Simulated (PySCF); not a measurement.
Isomers of C7H9F, from PySCF, PBE0-D3(BJ)/def2-SVP geometry optimisation, gas phase. One conformer each, no zero-point energy, no frequencies.

Question: Which is lower in electronic energy at this level?
A. `[CH3:1][CH2:2][C:3]1=[CH:4][CH2:5][C:6]([F:7])=[CH:8]1` with C1–C2–C3–C4 -114°: A = 4522, B = 1240, C = 1041 MHz, dipole 1.16 D
B. `[CH2:1]=[C:2]1[CH2:3][C@@H:4]([F:5])/[C:6]1=[CH:7]/[CH3:8]` with C1–C2–C3–C4 -162°, C2–C3–C4–F5 -131°, C3–C4–C6–C7 -158°, C1–C2–C6–C4 161°: A = 2591, B = 1839, C = 1128 MHz, dipole 1.45 D

Answer: A. That is `CCC1=CCC(F)=C1`, 23.4 kcal/mol below the other.

| SMILES | mapped SMILES | E (Eh) | relative (kcal/mol) | relative (kJ/mol) | dipole (D) |
| --- | --- | --- | --- | --- | --- |
| CCC1=CCC(F)=C1 | [CH3:1][CH2:2][C:3]1=[CH:4][CH2:5][C:6]([F:7])=[CH:8]1 | -371.29071 | 0.0 | 0.0 | 1.16 |
| C=C1C[C@@H](F)/C1=C/C | [CH2:1]=[C:2]1[CH2:3][C@@H:4]([F:5])/[C:6]1=[CH:7]/[CH3:8] | -371.25349 | 23.4 | 97.7 | 1.45 |

As drawn, the higher has a four-membered ring, which the lower lacks.

Of two timed runs behind this (PBE0-D3(BJ)/def2-SVP geometry optimisation; inputs of 17 atoms), the shorter took 49 s of wall time and the longer 3.6 min, on one thread of Arm Neoverse V2 (where recorded). Some hosts were shared with other jobs.
